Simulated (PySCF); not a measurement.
Ge(NMe2)2, SMILES C[N](C)[Ge][N](C)C (GFN2-xTB optimised geometry):

```
19

Ge    -0.583    -0.844     0.000
N     -0.997     0.953     0.000
C     -2.316     1.330    -0.455
C     -0.254     2.087     0.486
H     -2.875     1.851     0.331
H     -2.259     1.994    -1.326
H     -2.867     0.433    -0.743
H      0.011     2.783    -0.321
H     -0.847     2.644     1.222
H      0.655     1.741     0.971
N      1.262    -0.844     0.000
C      1.925    -2.044     0.456
C      2.200     0.135    -0.486
H      2.558    -2.473    -0.330
H      2.559    -1.840     1.327
H      1.175    -2.783     0.743
H      2.818     0.549     0.320
H      2.875    -0.319    -1.222
H      1.659     0.943    -0.972
```

Computed with PBE0/def2-SVP (PySCF).

Problem. What are the frontier orbital energies and the dipole moment?

Solution. HOMO-2 -6.79 eV, HOMO-1 -6.77 eV, HOMO -5.72 eV, LUMO -0.75 eV, LUMO+1 1.53 eV; dipole moment 1.45 D.

On the same geometry PBE/def2-SVP in PySCF 2.14.0 gives HOMO-2 -5.61 eV, HOMO-1 -5.51 eV, HOMO -4.52 eV, LUMO -1.45 eV, LUMO+1 0.71 eV; dipole moment 1.55 D.

Meta-Löwdin charges at PBE0/def2-SVP: Ge1 0.35, N2 -0.35, C3 -0.19, C4 -0.19, H5 0.09, H6 0.09, H7 0.10, H8 0.08, H9 0.09, H10 0.10, N11 -0.35, C12 -0.19, C13 -0.19, H14 0.09, H15 0.09, H16 0.10, H17 0.08, H18 0.09, H19 0.10.
